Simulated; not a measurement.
Input (r2SCAN/def2-TZVPD):

Input:
```yaml
crystal:
  periodic: [false, false, false]
  atoms:
    - {symbol: B, position_ang: [-0.00000000, -0.00000000, -0.73975084]}
    - {symbol: O, position_ang: [0.00000000, 0.00000000, 0.46234428]}
basis:
  gaussian:
    orbitals: def2-TZVPD
hamiltonian:
  xc: {name: r2SCAN}
total_charge: 1
```

End of the output:

```
integrals: 0.01 GiB planned
349 factors; their error is unknown
mean field: 0.13 GiB planned
mean field evaluation 1: about -2680.9341 eV, gradient 1.3e2 eV
mean field evaluation 2: about -2493.4452 eV, gradient 2.3e2 eV
mean field evaluation 4: about -2707.9225 eV, gradient 1.4e1 eV
mean field evaluation 8: about -2708.2917 eV, gradient 1.9e-1 eV
mean field evaluation 16: about -2708.2898 eV, gradient 1.7e-5 eV
mean field -2708.28977135 eV, -99.5278133522 hartree, gradient 1.7e-5 eV, S^2 0.000000; 0 other end points of the search recorded, 0 dependent functions left out
reference -2708.28978225 eV, -99.5278137530 hartree; 6, 6 occupied and 71, 71 virtual orbitals, 349 factors
Total energy: -2708.28978225 eV, -99.5278137530 hartree
```

This state (charge 1, singlet) is run at the relaxed geometry of the species with charge 0 and multiplicity 2.
